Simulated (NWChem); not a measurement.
GaH2SClF2; SMILES of its parts S.[F][Ga]([F])[Cl]

```xyz
7

Ga     0.4319     0.2068    -0.0201
F      1.6172     0.1254     1.2825
F      0.9836    -0.3422    -1.6185
Cl    -1.0950     1.7346     0.0211
S     -0.9711    -1.9084     0.2776
H     -2.0731    -1.2265    -0.1522
H     -0.5686    -2.1841    -0.9997
```
Atoms are numbered in this order, from 1.

Computed with NWChem. Coordinates come from a PBE-D3(BJ)/def2-SVP optimisation. Level BLYP/def2-SVP: energy and gradient; each run changes one setting, and changes count from the defaults (medium grid, exact Coulomb integrals, symmetry on).

```
setting                              size of the energy change (μHa)  largest change of a gradient component (μHa/bohr)
-----------------------------------  -------------------------------  -------------------------------------------------
defaults                                                        < 10                                               < 30
tight SCF thresholds and tolerances                             < 10                                               < 30
extra-fine grid                                                 < 10                                                 60
symmetry off                                                    < 10                                        other frame
```
